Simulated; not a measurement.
Born–Oppenheimer molecular dynamics of C₃H₈BNO (14 atoms, charge 0, multiplicity 1). It starts from a relaxed structure.

All numbers below come from RKS r2SCAN-D4/STO-3G.

```json
{"ensemble": "NVT, Langevin thermostat", "time step": "0.5 fs", "steps asked": "395", "set temperature": "300 K", "friction": "0.05 /fs", "seed": "328673"}
```

Frames 0.5 fs apart, positions in Å, forces in eV/Å.

Velocities at 105 fs (Å/ps):

```
C 1.87 -2.14 0.20
B -3.89 -3.34 5.14
C -2.49 4.42 -4.18
O -0.81 -4.59 1.09
C 6.10 3.34 0.34
N -8.54 0.06 0.53
H 4.50 6.45 -5.57
H -23.65 -4.11 -13.11
H -17.61 -24.10 19.91
H 9.03 27.05 -3.43
H 4.16 -6.51 -18.72
H 3.90 0.63 -10.97
H 16.22 9.72 4.51
H 0.88 -13.06 3.28
```

```xyz
14
Properties=species:S:1:pos:R:3:forces:R:3 time_fs=105 energy_less_start_eV=0.497 T=208
C 0.222 -1.285 1.168 1.36 -0.88 -2.21
B 0.480 0.210 0.604 -0.28 -1.10 0.27
C 0.903 0.134 -0.979 -0.55 -0.01 -0.02
O 0.663 1.473 -1.692 1.60 0.86 0.12
C -0.415 0.666 -1.403 -3.14 0.21 0.54
N -0.965 0.885 0.120 1.20 -0.61 -1.07
H 0.150 -1.485 2.212 0.12 0.40 1.52
H 1.138 -1.837 0.796 -0.96 0.15 0.70
H -0.629 -1.840 0.733 0.06 0.41 -0.32
H 1.121 0.913 1.266 -0.02 0.49 0.41
H 1.341 -0.622 -1.628 0.72 -0.38 -0.20
H -1.270 0.509 -2.095 0.35 -0.25 -0.15
H -1.134 1.864 0.434 -0.47 0.53 -0.15
H -1.835 0.299 0.191 0.01 0.18 0.57
14
Properties=species:S:1:pos:R:3:forces:R:3 time_fs=105.5 energy_less_start_eV=0.503 T=184
C 0.223 -1.286 1.168 0.81 -0.92 -2.26
B 0.479 0.209 0.606 -0.14 -0.86 0.24
C 0.903 0.136 -0.981 -0.27 -0.44 -0.10
O 0.663 1.471 -1.692 1.73 1.10 0.05
C -0.412 0.668 -1.402 -3.53 0.09 0.42
N -0.969 0.885 0.120 1.38 -0.52 -1.05
H 0.153 -1.481 2.212 0.17 0.36 1.60
H 1.124 -1.839 0.789 -0.65 0.01 0.65
H -0.637 -1.851 0.742 0.28 0.63 -0.23
H 1.124 0.927 1.264 -0.18 0.28 0.28
H 1.343 -0.626 -1.638 0.55 -0.11 0.04
H -1.267 0.509 -2.101 0.44 -0.23 -0.03
H -1.127 1.868 0.437 -0.53 0.38 -0.18
H -1.834 0.293 0.192 -0.05 0.24 0.57
14
Properties=species:S:1:pos:R:3:forces:R:3 time_fs=106 energy_less_start_eV=0.507 T=156
C 0.225 -1.288 1.168 0.24 -0.92 -2.08
B 0.478 0.207 0.610 -0.04 -0.65 0.17
C 0.902 0.137 -0.982 -0.05 -0.80 -0.19
O 0.662 1.469 -1.692 1.84 1.28 0.02
C -0.411 0.669 -1.401 -3.77 -0.03 0.34
N -0.973 0.885 0.121 1.54 -0.45 -1.03
H 0.156 -1.477 2.216 0.22 0.35 1.46
H 1.109 -1.841 0.784 -0.29 -0.16 0.57
H -0.644 -1.859 0.749 0.46 0.82 -0.14
H 1.125 0.940 1.262 -0.31 0.09 0.19
H 1.346 -0.631 -1.647 0.38 0.15 0.28
H -1.261 0.509 -2.109 0.46 -0.21 0.05
H -1.122 1.870 0.440 -0.57 0.26 -0.20
H -1.833 0.288 0.195 -0.12 0.26 0.56
14
Properties=species:S:1:pos:R:3:forces:R:3 time_fs=106.5 energy_less_start_eV=0.512 T=188
C 0.227 -1.290 1.168 -0.36 -0.88 -1.65
B 0.477 0.205 0.612 0.11 -0.37 0.15
C 0.901 0.137 -0.984 0.17 -1.14 -0.31
O 0.662 1.467 -1.692 1.94 1.43 0.00
C -0.411 0.670 -1.401 -3.88 -0.15 0.30
N -0.976 0.884 0.120 1.67 -0.30 -1.00
H 0.158 -1.474 2.224 0.27 0.36 1.13
H 1.094 -1.843 0.780 0.10 -0.37 0.46
H -0.652 -1.865 0.754 0.61 0.97 -0.05
H 1.127 0.953 1.262 -0.46 -0.13 0.06
H 1.351 -0.636 -1.656 0.19 0.42 0.52
H -1.252 0.507 -2.118 0.40 -0.20 0.09
H -1.119 1.874 0.441 -0.59 0.09 -0.25
H -1.833 0.285 0.199 -0.19 0.27 0.54
14
Properties=species:S:1:pos:R:3:forces:R:3 time_fs=107 energy_less_start_eV=0.525 T=194
C 0.228 -1.292 1.166 -1.00 -0.74 -1.05
B 0.475 0.202 0.615 0.29 -0.07 0.15
C 0.900 0.137 -0.985 0.39 -1.42 -0.42
O 0.662 1.464 -1.692 2.00 1.54 0.01
C -0.411 0.671 -1.401 -3.93 -0.24 0.25
N -0.979 0.884 0.119 1.75 -0.15 -0.94
H 0.162 -1.471 2.233 0.30 0.38 0.70
H 1.079 -1.845 0.779 0.55 -0.63 0.28
H -0.660 -1.868 0.760 0.75 1.08 0.01
H 1.129 0.966 1.262 -0.62 -0.37 -0.07
H 1.357 -0.641 -1.663 0.02 0.65 0.73
H -1.242 0.502 -2.126 0.33 -0.19 0.12
H -1.118 1.879 0.441 -0.58 -0.11 -0.30
H -1.833 0.283 0.203 -0.24 0.27 0.53
14
Properties=species:S:1:pos:R:3:forces:R:3 time_fs=107.5 energy_less_start_eV=0.543 T=185
C 0.230 -1.296 1.165 -1.61 -0.51 -0.41
B 0.472 0.200 0.617 0.44 0.15 0.10
C 0.898 0.136 -0.985 0.56 -1.62 -0.54
O 0.663 1.462 -1.693 2.00 1.58 0.04
C -0.411 0.670 -1.400 -3.90 -0.29 0.17
N -0.982 0.885 0.118 1.78 -0.06 -0.88
H 0.166 -1.467 2.244 0.33 0.39 0.25
H 1.064 -1.847 0.777 1.02 -0.90 0.09
H -0.666 -1.869 0.765 0.82 1.13 0.07
H 1.129 0.977 1.260 -0.73 -0.54 -0.13
H 1.364 -0.644 -1.671 -0.15 0.83 0.92
H -1.233 0.495 -2.134 0.26 -0.17 0.16
H -1.120 1.885 0.438 -0.57 -0.28 -0.33
H -1.834 0.282 0.206 -0.27 0.29 0.50
14
Properties=species:S:1:pos:R:3:forces:R:3 time_fs=108 energy_less_start_eV=0.561 T=211
C 0.232 -1.300 1.165 -2.04 -0.25 0.25
B 0.470 0.198 0.620 0.55 0.30 0.02
C 0.898 0.136 -0.985 0.67 -1.75 -0.69
O 0.664 1.460 -1.694 1.94 1.58 0.09
C -0.413 0.670 -1.399 -3.69 -0.32 0.14
N -0.985 0.887 0.116 1.78 -0.08 -0.84
H 0.171 -1.461 2.257 0.36 0.38 -0.25
H 1.051 -1.853 0.775 1.41 -1.12 -0.05
H -0.669 -1.867 0.769 0.80 1.13 0.10
H 1.127 0.987 1.258 -0.79 -0.66 -0.16
H 1.372 -0.645 -1.680 -0.30 0.99 1.11
H -1.224 0.488 -2.141 0.15 -0.16 0.16
H -1.122 1.888 0.436 -0.55 -0.35 -0.35
H -1.835 0.282 0.208 -0.28 0.31 0.48
14
Properties=species:S:1:pos:R:3:forces:R:3 time_fs=108.5 energy_less_start_eV=0.563 T=212
C 0.234 -1.304 1.164 -2.11 -0.05 0.89
B 0.468 0.196 0.623 0.63 0.40 -0.13
C 0.898 0.134 -0.985 0.66 -1.77 -0.79
O 0.666 1.458 -1.695 1.83 1.52 0.16
C -0.417 0.669 -1.399 -3.28 -0.29 0.17
N -0.987 0.889 0.115 1.80 -0.19 -0.83
H 0.177 -1.456 2.272 0.37 0.37 -0.76
H 1.044 -1.863 0.772 1.57 -1.18 -0.10
H -0.668 -1.864 0.774 0.64 1.04 0.08
H 1.125 0.994 1.254 -0.82 -0.73 -0.15
H 1.379 -0.644 -1.686 -0.41 1.06 1.23
H -1.212 0.482 -2.148 -0.03 -0.17 0.10
H -1.125 1.889 0.435 -0.54 -0.32 -0.35
H -1.835 0.282 0.209 -0.31 0.30 0.48
14
Properties=species:S:1:pos:R:3:forces:R:3 time_fs=109 energy_less_start_eV=0.546 T=237
C 0.236 -1.308 1.164 -1.91 0.08 1.39
B 0.467 0.194 0.627 0.69 0.45 -0.29
C 0.898 0.132 -0.985 0.53 -1.61 -0.81
O 0.668 1.456 -1.697 1.68 1.40 0.27
C -0.421 0.668 -1.398 -2.73 -0.24 0.21
N -0.989 0.890 0.113 1.86 -0.21 -0.83
H 0.184 -1.453 2.284 0.34 0.35 -1.18
H 1.041 -1.875 0.773 1.55 -1.10 -0.09
H -0.663 -1.860 0.778 0.42 0.91 0.04
H 1.121 1.000 1.249 -0.81 -0.76 -0.10
H 1.387 -0.640 -1.687 -0.46 1.02 1.24
H -1.199 0.478 -2.158 -0.24 -0.18 0.04
H -1.130 1.890 0.434 -0.52 -0.33 -0.36
H -1.834 0.283 0.210 -0.41 0.24 0.47
14
Properties=species:S:1:pos:R:3:forces:R:3 time_fs=109.5 energy_less_start_eV=0.518 T=222
C 0.237 -1.312 1.164 -1.55 0.15 1.65
B 0.465 0.191 0.629 0.75 0.48 -0.42
C 0.899 0.129 -0.985 0.38 -1.37 -0.79
O 0.670 1.453 -1.699 1.51 1.25 0.39
C -0.426 0.666 -1.397 -2.21 -0.22 0.18
N -0.991 0.891 0.111 1.87 -0.17 -0.81
H 0.193 -1.450 2.293 0.29 0.33 -1.42
H 1.042 -1.890 0.775 1.42 -0.95 -0.05
H -0.658 -1.855 0.779 0.19 0.75 0.01
H 1.115 1.005 1.246 -0.78 -0.78 -0.06
H 1.397 -0.635 -1.685 -0.49 0.93 1.20
H -1.188 0.473 -2.168 -0.39 -0.19 0.02
H -1.135 1.891 0.433 -0.48 -0.38 -0.39
H -1.834 0.285 0.212 -0.50 0.18 0.47
14
Properties=species:S:1:pos:R:3:forces:R:3 time_fs=110 energy_less_start_eV=0.473 T=267
C 0.239 -1.315 1.165 -0.99 0.15 1.64
B 0.464 0.189 0.630 0.82 0.48 -0.53
C 0.899 0.126 -0.984 0.17 -1.07 -0.72
O 0.672 1.451 -1.702 1.33 1.08 0.53
C -0.431 0.665 -1.396 -1.71 -0.21 0.11
N -0.991 0.891 0.110 1.80 -0.23 -0.80
H 0.203 -1.447 2.296 0.21 0.28 -1.46
H 1.046 -1.908 0.777 1.11 -0.66 0.06
H -0.652 -1.847 0.779 -0.07 0.57 -0.02
H 1.108 1.009 1.240 -0.74 -0.77 0.00
H 1.406 -0.628 -1.680 -0.47 0.77 1.09
H -1.180 0.469 -2.176 -0.49 -0.19 0.03
H -1.139 1.891 0.430 -0.45 -0.37 -0.38
H -1.835 0.286 0.214 -0.50 0.17 0.45
14
Properties=species:S:1:pos:R:3:forces:R:3 time_fs=110.5 energy_less_start_eV=0.421 T=297
C 0.241 -1.319 1.167 -0.30 0.05 1.42
B 0.463 0.186 0.631 0.87 0.45 -0.66
C 0.900 0.123 -0.984 -0.15 -0.67 -0.57
O 0.674 1.449 -1.705 1.12 0.90 0.67
C -0.437 0.664 -1.394 -1.22 -0.20 -0.01
N -0.991 0.891 0.108 1.70 -0.34 -0.79
H 0.215 -1.445 2.295 0.12 0.23 -1.34
H 1.052 -1.929 0.777 0.65 -0.27 0.21
H -0.649 -1.838 0.780 -0.29 0.39 -0.05
H 1.102 1.011 1.233 -0.68 -0.74 0.09
H 1.411 -0.620 -1.671 -0.38 0.51 0.88
H -1.175 0.466 -2.185 -0.54 -0.18 0.08
H -1.141 1.891 0.424 -0.42 -0.30 -0.35
H -1.837 0.289 0.218 -0.48 0.16 0.43
```

Of the whole run (198 fs, mean temperature of the second half 300 K): A run of 0.2 ps of so small a system gives no equilibrium averages. Limits of this set-up: minimal basis.

Time of the run: 20 min on 1 thread of Arm Neoverse V2, on a shared host, peak memory 0.096 GiB.
